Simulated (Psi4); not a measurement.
Here is a job for Psi4.
```
memory 2 GB

molecule {
0 1
B    -0.35711622    0.23409380   -0.14503489
O    -1.52434652   -0.36581358   -0.45159981
H    -2.25687591    0.16960406   -0.75587755
O    -0.09673063    1.56159526   -0.22310111
H    -0.79214977    2.14822031   -0.52157474
S     0.99610353   -0.82598884    0.42577517
H     1.86556754    0.16127460    0.58783146
}

set {
  basis def2-svp
  freeze_core true
}

energy('dlpno-mp2')
print_variables()
```

Q: Estimate the MP2 correlation energy that DLPNO-MP2/def2-SVP run with Psi4 returns for this input.

A: -0.5831 Eh

Q: What is the computed total energy (DLPNO-MP2/def2-SVP)?

A: -574.1503 Eh
